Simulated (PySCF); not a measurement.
An excited-state job on `F[PH+](F)Br`.

Method: TDDFT CAM-B3LYP/def2-SVPD, vertical, gas phase, core orbitals frozen in the response (PySCF 2.14.0, density-fitted response routines). Geometry: GFN2-xTB. The input is one job of a driver script: a line of settings, then coordinates in Å.

Input:
```
{"job": {"kind": "uv", "xc": "CAM-B3LYP", "basis": "def2-SVPD", "nstates": 8, "ntriplets": 3}, "charge": 1, "multiplicity": 1}
F     -0.651270     1.201357    -0.647290
P     -0.052980    -0.000059     0.121631
F     -0.673344    -1.173373    -0.672617
Br     2.053601    -0.017987    -0.182420
H     -0.667385    -0.007086     1.363511
```

Output:
```
coarse grid: 26816 points
cycle   1  E = -3114.9090877559  dE =  2.909e-02  |g| = 8.028e-01  |ddm| = 2.703e+00
cycle   2  E = -3114.8637116340  dE =  4.538e-02  |g| = 1.030e+00  |ddm| = 2.135e+00
cycle   3  E = -3115.0623043426  dE = -1.986e-01  |g| = 1.102e-01  |ddm| = 1.061e+00
cycle   4  E = -3115.0639599910  dE = -1.656e-03  |g| = 2.127e-02  |ddm| = 1.341e-01
cycle   5  E = -3115.0640541197  dE = -9.413e-05  |g| = 1.082e-02  |ddm| = 4.126e-02
cycle   6  E = -3115.0640820298  dE = -2.791e-05  |g| = 2.253e-03  |ddm| = 1.497e-02
cycle   7  E = -3115.0640830959  dE = -1.066e-06  |g| = 4.255e-04  |ddm| = 3.215e-03
final grid: 53584 points
cycle   8  E = -3115.0640149038  dE = -1.002e-07  |g| = 3.285e-04  |ddm| = 1.492e-03
cycle   9  E = -3115.0640149099  dE = -6.091e-09  |g| = 3.680e-04  |ddm| = 9.412e-04
cycle  10  E = -3115.0640149448  dE = -3.494e-08  |g| = 3.623e-05  |ddm| = 4.761e-04
cycle  11  E = -3115.0640149454  dE = -5.607e-10  |g| = 2.110e-05  |ddm| = 7.622e-05
converged SCF energy = -3115.0640149454

Static polarisability (au): isotropic 39.416, principal 33.316 33.579 51.352

Singlet excitations
state   eV       nm        f      main configurations
  1   5.8277    212.7   0.00207   H->L 0.99
  2   5.8842    210.7   0.00695   H-1->L 0.97
  3   6.9971    177.2   0.00001   H-1->L+1 0.99
  4   7.2894    170.1   0.01581   H->L+1 0.88
  5   8.1659    151.8   0.00032   H->L+2 0.96
  6   8.3939    147.7   0.00026   H-1->L+2 0.65, H-2->L 0.30
  7   9.1873    135.0   0.00007   H-2->L+1 0.97
  8   9.8373    126.0   0.50869   H-2->L 0.47, H-4->L 0.15, H-1->L+2 0.15

Triplet excitations (Tamm-Dancoff, eV): 5.1012 5.1021 6.5942
```

The SCF starts on a coarse grid where the log names one; the energy can jump when the final grid takes over, and dE then counts from the start density on the new grid. H and L stand for HOMO and LUMO; the number after each pair is its weight.

How does the lowest singlet excitation compare with the HOMO–LUMO gap?

HOMO -17.16 eV and LUMO -7.18 eV give a gap of 9.98 eV; S1 at 5.83 eV lies 4.15 eV below it.

Give the mean polarisability as a volume in Å³, and the ratio of the largest to the smallest principal value.

39.416 au × 0.148185 = 5.84 Å³; 51.352/33.316 = 1.54.

Main results: HOMO -17.16 eV, LUMO -7.18 eV; lowest singlet 5.83 eV; lowest triplet 5.10 eV (Tamm–Dancoff); mean polarisability 39.4 au.

 The CAM-B3LYP/def2-SVPD calculation is non-relativistic and has no spin–orbit coupling, an omission that weighs most on bromine.

Cost: about 19 s of CPU time on one thread; the machine was shared, so the figure is rough.
Labels such as C1 count atoms from 1, the log's own numbers from 0.
